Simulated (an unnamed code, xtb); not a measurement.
## Relative energy of two isomers of C5H7FO2

Structure I is `C=C(C)[C@H](F)C(=O)O`, a singlet and structure II is `O=C(O)/C=C/CCF`, a singlet. Both are isolated molecules in the gas phase, relaxed with PBE0-D3(BJ)/def2-SVP, each in the lowest conformer that the search found.

**Question.** Estimate E(II) − E(I) at the level CCSD(T)/def2-SVP + ΔMP2/def2-TZVPP.

**Answer.** Calculated at CCSD(T)/def2-SVP + ΔMP2/def2-TZVPP: E(II) − E(I) = −3.0 kcal/mol, so structure II lies lower.

How the difference moves with the method:

```csv
level,geometry,E(II) − E(I) (kcal/mol),departure from the last row (kcal/mol),"job, with rough time for the two"
GFN2-xTB,GFN2-xTB,−3.0,0.0,optimisation
HF/STO-3G,GFN2-xTB,−4.9,−1.9,"single point, 0.32 s"
r2SCAN-D4/def2-SVP,GFN2-xTB,−2.5,+0.5,"single point, 3.5 s"
PBE0-D3(BJ)/def2-SVP,PBE0-D3(BJ)/def2-SVP,−2.7,+0.3,"optimisation, 41 s"
HF/def2-SVP,PBE0-D3(BJ)/def2-SVP,−5.8,−2.8,part of the CCSD(T) run
MP2/def2-SVP,PBE0-D3(BJ)/def2-SVP,−2.4,+0.6,part of the CCSD(T) run
CCSD(T)/def2-SVP,PBE0-D3(BJ)/def2-SVP,−2.5,+0.5,single point
CCSD(T)/def2-SVP + ΔMP2/def2-TZVPP,PBE0-D3(BJ)/def2-SVP,−3.0,,"single point, 84 s"
```

As drawn, both hold the same kinds of bond in the same numbers. Structure I has 1 methyl group, II 0.

The levels shown agree on the order. The largest departure from CCSD(T)/def2-SVP + ΔMP2/def2-TZVPP is that of HF/def2-SVP, 2.8 kcal/mol. The last row adds to CCSD(T) the change of the MP2 difference between the two basis sets, here −0.5 kcal/mol.

With thermal terms from frequencies at re-optimised GFN2-xTB minima (ideal gas, soft modes damped towards free rotors, one conformer each, 298.15 K, 1 atm): the zero-point term adds +0.4 kcal/mol; ΔH is −2.6 and ΔG −3.0 kcal/mol.

The correlated steps freeze 8 core orbitals. Mirror images aren't counted in ΔG. Run with the unnamed code, xtb 6.7.1; the last row on 4 threads of Arm Neoverse V2 on a shared host.
